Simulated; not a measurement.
cis-Ni(acnac)2 (C10H16N2NiO2), 31 atoms. Hardware: 2 threads of AMD EPYC 7R13 on a shared host and a share (18 GiB) of an NVIDIA H100 80GB HBM3.

The 6-31G sets use Cartesian d functions. Correlated methods freeze 19 core orbitals; core or outer-core shells of Ni are correlated, in sets that lack core-valence functions. Single mean-field runs in def2-TZVP are fitted with def2-universal-jkfit.

Task: How many basis functions does each of these runs have, and roughly what does it cost? PBE-D4/def2-SVP, charge 0 triplet, relaxation, 7 steps; PBE with 10 % exact exchange/def2-SVP, charge 0 triplet, energy, from earlier orbitals; B3LYP-D4/6-31G, charge 0 singlet, energy; PBE-D4/def2-TZVP, charge 1 doublet at the geometry of the charge 0 singlet, energy, from earlier orbitals; PBE with 15 % exact exchange/def2-SVP, charge 0 singlet, energy, from earlier orbitals; PBE with 15 % exact exchange/def2-SVP, charge 0 triplet, energy, from earlier orbitals; B2PLYP/def2-TZVP, charge 0 triplet, energy, from earlier orbitals; PBE-D4/def2-SVP, charge -1 doublet, relaxation, 6 steps; PBE with 50 % exact exchange/def2-SVP, charge 0 triplet, energy, from earlier orbitals; HF/6-31G, charge 0 triplet, energy; RPA@PBE/def2-TZVP, charge 0 triplet, energy, from earlier orbitals; ωB97X-V/def2-TZVP, charge 0 triplet, energy, from earlier orbitals.

Result: Other jobs shared the machine, so times can vary by a factor of up to 3.

```tsv
run	functions	fitting or Cholesky vectors	wall time	peak host memory (GiB)
PBE-D4/def2-TZVP, charge 1 doublet at the geometry of the charge 0 singlet, energy, from earlier orbitals	575	1610	17 s	1.1
PBE with 10 % exact exchange/def2-SVP, charge 0 triplet, energy, from earlier orbitals	307	3181	19 s	1
PBE with 15 % exact exchange/def2-SVP, charge 0 singlet, energy, from earlier orbitals	307	3558	19 s	0.97
B3LYP-D4/6-31G, charge 0 singlet, energy	187	2474	20 s	0.88
HF/6-31G, charge 0 triplet, energy	187	2472	23 s	0.83
RPA@PBE/def2-TZVP, charge 0 triplet, energy, from earlier orbitals	575	4032	27 s	3.6
PBE with 15 % exact exchange/def2-SVP, charge 0 triplet, energy, from earlier orbitals	307	3181	32 s	1
ωB97X-V/def2-TZVP, charge 0 triplet, energy, from earlier orbitals	575	1610	36 s	1.5
B2PLYP/def2-TZVP, charge 0 triplet, energy, from earlier orbitals	575	1610	38 s	2.5
PBE with 50 % exact exchange/def2-SVP, charge 0 triplet, energy, from earlier orbitals	307	3181	41 s	1
PBE-D4/def2-SVP, charge 0 triplet, relaxation, 7 steps	307	3530	53 s	0.99
PBE-D4/def2-SVP, charge -1 doublet, relaxation, 6 steps	307	3530	70 s	0.98
```
